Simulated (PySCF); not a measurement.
[Fe(NCS)4]-: Fe(III) (d5), charge -1. The structure is a PBE0-D3(BJ)/def2-SVP geometry optimised for multiplicity 6; coordination tetrahedral, point group C3v, metal–donor distances 1.91 Å.

```
13

Fe    0.0000    0.0000    0.0000
N     1.1041    1.1059    1.1059
C     1.7768    1.7993    1.7993
S     2.6809    2.7297    2.7297
N     1.1051   -1.1051   -1.1051
C     1.7917   -1.7917   -1.7917
S     2.7134   -2.7134   -2.7134
N    -1.1059   -1.1041    1.1059
C    -1.7993   -1.7768    1.7993
S    -2.7297   -2.6809    2.7297
N    -1.1059    1.1059   -1.1041
C    -1.7993    1.7993   -1.7768
S    -2.7297    2.7297   -2.6809
```

Method (PySCF 2.14, density fitting): CASSCF(5,5) with orbitals averaged over all microstates of the shell, strongly contracted NEVPT2 on the averaged canonical orbitals; basis x2c-TZVPall on the metal, x2c-SVPall elsewhere; spin-free X2C; IEF-PCM dichloromethane; spin-orbit coupling by state interaction with the mean-field operator over all roots.

(1) What is the ground state?

(2) Which is the lowest state of another spin?

(3) Give the fitted ligand-field and repulsion parameters.

(4) What magnetic behaviour follows?

NEVPT2 on the d shell alone tends to put d–d bands too high for such charged or covalently bound ions. Gaps between spin states lean to high spin in this active space.

The job took 59 s on one thread of Arm Neoverse V2 (shared host), with 232 basis functions and a peak of 0.87 GiB, launched as `OMP_NUM_THREADS=1 python lf_run.py task.json out`.

Answers

(1) 6A1 (S = 5/2, orbital degeneracy 1), with 2.0 electrons in the lower (e-type) set and 3.0 in the upper (t2-type) set, by NEVPT2.

(2) 4A2 (from 4T1) at 23668 cm⁻¹ by NEVPT2; CASSCF alone puts it at 28174 cm⁻¹ above the same ground state.

(3) At CASSCF level (the NEVPT2 levels don't fit a ligand-field model well): orbital energies 0, 0, 6207, 6214, 6214 cm⁻¹; 10Dq = 6211 cm⁻¹ (difference of the means of the two sets); B = 1100 cm⁻¹; C = 4165 cm⁻¹; B over its free-ion value at the same level 0.850; rms of the fit 188 cm⁻¹; ζ = 422 cm⁻¹ (free ion 466).

(4) The ground multiplet follows a spin Hamiltonian with S = 5/2, g = 2.002, 2.002, 2.002, D = 0 (spin-orbit part alone); the lowest levels hold 100 % of the spin-free ground state. μeff is 5.92 μB at 300 K and 5.92 μB at 10 K; the spin-only value is 5.92 μB.
